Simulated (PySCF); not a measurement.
These are ωB97X-D3(BJ)/def2-TZVP // B3LYP-D3(BJ)/def2-SVP (PySCF) values and carry that method's errors. Gas-phase values, no solvent. Excitations are Tamm–Dancoff values on a coarser integration grid. The basis has no diffuse functions, so Rydberg states are missing or too high.

Reference species (SMILES): `CC1=CC=C(C)[Si]1(C)C` (neutral, multiplicity 1).

```json
{
 "HOMO–LUMO gap": "9.32 eV",
 "brightest of the four lowest singlets (TDA)": "4.61 eV",
 "S1 oscillator strength": "0.148",
 "S1–T1 gap (TDA)": "1.91 eV"
}
```

Changed species: `C1(C)C=C[Si](C=1C)(C)C`.

**Question.** Give the shifts of the HOMO–LUMO gap, brightest of the four lowest singlets (TDA), S1 oscillator strength and S1–T1 gap (TDA).

**Answer.** the HOMO–LUMO gap rises by 0.12 eV, to 9.44 eV; the brightest of the four lowest singlets (TDA) increases by 0.10 eV, to 4.71 eV; the S1 oscillator strength drops by 0.046, to 0.102; the S1–T1 gap (TDA) hardly moves.
